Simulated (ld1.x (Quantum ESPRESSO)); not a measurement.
Configuration tests for V (ultrasoft)

* Element: V (Z = 23)
* Generator: ld1.x (Quantum ESPRESSO) 7.5
* Type: ultrasoft
* Functional: PBE
* Relativity: non-relativistic
* Frozen core: [Ne]
* Valence charge: 13
* Reference configuration: 3s2 3p6 3d4 4s1 4p0
* Partial waves: 3s (bound): rcut 1.30, rcutus 1.55 bohr; 4s (bound): rcut 1.30, rcutus 1.55 bohr; 3p (bound): rcut 1.50, rcutus 2.00 bohr; 4p (bound, empty): rcut 1.50, rcutus 2.00 bohr; 3d (bound): rcut 2.15, rcutus 2.35 bohr; 3d channel at 3.35 Ry: rcut 2.15, rcutus 2.35 bohr
* Local potential: all-electron potential smoothed inside 1.50 bohr (lloc = -1)
* Core correction: a·sin(br)/r model core, default radius (core density twice the valence density)
* Augmentation charge: PSQ, radius 1.25 bohr

Energies are relative to the spin-unpolarised reference configuration 3s2 3p6 3d4 4s1 4p0; without spin polarisation the order of configurations can differ from experiment. Not all tests gave a result: 1 of 7 tests not solved or not reliable. Left out of the table: 3s2 3p6 3d1 4s0 4p0 (solver errors, printed error -926 eV).

Its overlap operator is not positive definite in a basis up to 400 Ry (lowest eigenvalue p -1.97), so the file is unfit for use: the generalised eigenproblem breaks down once the basis is large enough, and its test numbers describe a broken file.

```tsv
valence configuration	charge	ΔE all-electron (eV)	error AE − PS (meV)
3s2 3p6 3d3 4s2 4p0	0	-0.397	+69
3s2 3p6 3d3 4s1 4p0	+1	7.261	+60
3s2 3p6 3d3 4s0 4p0	+2	21.434	+68
3s2 3p6 3d2 4s0 4p0	+3	50.501	+613
3s2 3p6 3d3 4s0 4p2	0	6.297	+140
3s2 3p5 3d3 4s2 4p0	+1	50.438	+457
```

Levels in the configuration 3s2 3p6 3d3 4s1 4p0:

```tsv
level	all-electron (eV)	pseudo (eV)
3s	-76.733	-76.473
3p	-51.482	-51.261
3d	-12.791	-12.611
4s	-10.800	-10.804
```

These tests converged, but a pseudo level misses the all-electron one widely, so the file describes the atom poorly there or has found another state: 3s2 3p6 3d2 4s0 4p0: empty 4p by 3.8 eV (a node warning on the way).

The ghost test of this file was not conclusive.

Run time: the run behind this took 1.4 s of wall time on one thread (processor not recorded).
